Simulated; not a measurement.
C₈H₂₅NSi₃⁺, that is SiHMe2(N(SiMe3)2) with one electron fewer, relaxed as a doublet with UKS r2SCAN-D4/def2-SVP, starting from the r2SCAN-D4/def2-SVP geometry of the neutral singlet. Force threshold 0.03 eV/Å.

Start:

```tsv
atom	x (Å)	y (Å)	z (Å)
Si1	1.021	-1.627	0.438
H2	1.336	-1.674	1.900
C3	0.015	-3.157	0.007
H4	0.584	-4.077	0.221
H5	-0.270	-3.179	-1.057
H6	-0.914	-3.187	0.600
C7	2.686	-1.680	-0.440
H8	2.613	-1.946	-1.504
H9	3.319	-2.439	0.050
H10	3.206	-0.711	-0.361
N11	0.092	-0.150	0.166
Si12	-0.342	0.844	1.573
C13	-1.943	1.800	1.284
C14	-0.676	-0.197	3.108
C15	1.054	2.050	1.946
Si16	-0.355	0.379	-1.464
C17	0.567	-0.582	-2.798
C18	0.111	2.186	-1.731
C19	-2.191	0.113	-1.786
H20	-2.802	1.112	1.216
H21	-1.952	2.443	0.392
H22	-2.114	2.451	2.158
H23	-1.327	-1.058	2.882
H24	-1.201	0.429	3.850
H25	0.238	-0.581	3.584
H26	1.235	2.734	1.101
H27	0.836	2.663	2.837
H28	1.993	1.504	2.138
H29	1.646	-0.364	-2.798
H30	0.169	-0.262	-3.776
H31	0.436	-1.674	-2.738
H32	1.202	2.314	-1.628
H33	-0.165	2.500	-2.752
H34	-0.373	2.882	-1.030
H35	-2.443	0.369	-2.829
H36	-2.834	0.716	-1.129
H37	-2.455	-0.947	-1.629
```

Q: Estimate the energy that the relaxation releases and the steps that it takes.

A: 31.6 kJ/mol, in 15 steps; 54 s on 2 threads of AMD EPYC 7R13 on a shared host and a share (18 GiB) of an NVIDIA H100 80GB HBM3. No frequencies were taken in this run, so the end may be a saddle point.

Q: Does the start keep its bonding?

A: By distances, no bond broke or formed. The bond that changes most is Si1–N11, from 1.76 to 1.83 Å (atoms count from 1).

Q: Predict the relaxed structure.

A: 
Cartesian coordinates in Å:
```
Si 1.238 -1.503 0.471
H 1.616 -1.337 1.898
C 0.202 -3.048 0.242
H 0.844 -3.913 0.482
H -0.158 -3.166 -0.790
H -0.659 -3.062 0.926
C 2.775 -1.427 -0.584
H 2.646 -1.864 -1.583
H 3.545 -2.013 -0.054
H 3.163 -0.401 -0.687
N 0.104 -0.108 0.128
Si -0.466 0.829 1.606
C -1.899 1.971 1.259
C -0.999 -0.410 2.904
C 1.075 1.794 2.087
Si -0.383 0.361 -1.577
C 0.420 -0.732 -2.859
C 0.224 2.123 -1.796
C -2.245 0.167 -1.670
H -2.841 1.418 1.122
H -1.767 2.661 0.414
H -2.025 2.592 2.163
H -1.833 -1.032 2.542
H -1.378 0.173 3.762
H -0.199 -1.064 3.275
H 1.370 2.504 1.301
H 0.823 2.371 2.993
H 1.930 1.143 2.324
H 1.495 -0.536 -2.979
H -0.060 -0.490 -3.823
H 0.271 -1.810 -2.697
H 1.321 2.169 -1.720
H -0.053 2.439 -2.816
H -0.209 2.845 -1.090
H -2.529 0.314 -2.726
H -2.802 0.894 -1.066
H -2.556 -0.850 -1.382
```
Bond lengths: 8 × C–Si 1.86 to 1.88 Å; 3 × N–Si 1.83 to 1.84 Å; 24 × C–H 1.10 Å; 1 × H–Si 1.49 Å.
